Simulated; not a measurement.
Reaction (redistribution): `PP` + `C[SiH2][GeH2][SH]` → `C[SiH2][GeH2][PH2]` + `PS`

Computed with an electronic-structure code on PBE0-D4/def2-TZVP structures; ΔE is electronic, products minus reactants. CCSD(T)/CBS is the MP2 limit (def2-TZVPP, def2-QZVPP) plus CCSD(T) − MP2 in def2-TZVPP, frozen cores. This one scheme is used for every species. DFT in def2-TZVPP. B3LYP here is the variant with VWN-RPA as its local correlation; programs differ in this. For Ge outer-core shells are correlated without core-valence functions, which leaves a few kJ/mol of doubt a bond. Scalar relativity is left out up to krypton. Each species was taken in one conformer, which may not be the lowest.

```csv
level,ΔE (kcal/mol),difference from CCSD(T)/CBS
r2SCAN-D4,4.2,0.2
PBE0-D4,4.0,0.0
B3LYP-D4,4.2,0.2
PBE,4.0,0.0
r2SCAN,4.3,0.3
B3LYP,4.2,0.2
HF/def2-TZVPP,4.9,0.9
MP2/def2-TZVPP,4.4,0.4
SCS-MP2/def2-TZVPP,4.5,0.5
CCSD/def2-TZVPP,4.4,0.4
CCSD(T)/def2-TZVPP,4.4,0.4
MP2/def2-QZVPP,4.1,0.1
SCS-MP2/def2-QZVPP,4.3,0.3
HF/CBS(def2),4.7,0.7
MP2/CBS(def2),4.0,0.0
CCSD/CBS(def2),4.0,0.0
CCSD(T)/CBS,4.0,0
```

Largest T1 diagnostic among the species: 0.014.

CCSD(T)/CBS has its own doubt, a few kJ/mol and more with outer-core shells, so smaller differences from it don't rank the levels.

Wall-clock times of runs on species here (5 to 13 atoms): PBE0-D4/def2-TZVPP single point (4 runs), 1.1 to 17 s each; CCSD(T)/def2-TZVPP single point (4 runs), 4.1 s to 12 min each. They ran on 2 to 4 threads of AMD EPYC or Arm Neoverse V1 (where recorded). Some hosts were shared, and the program was a development build.
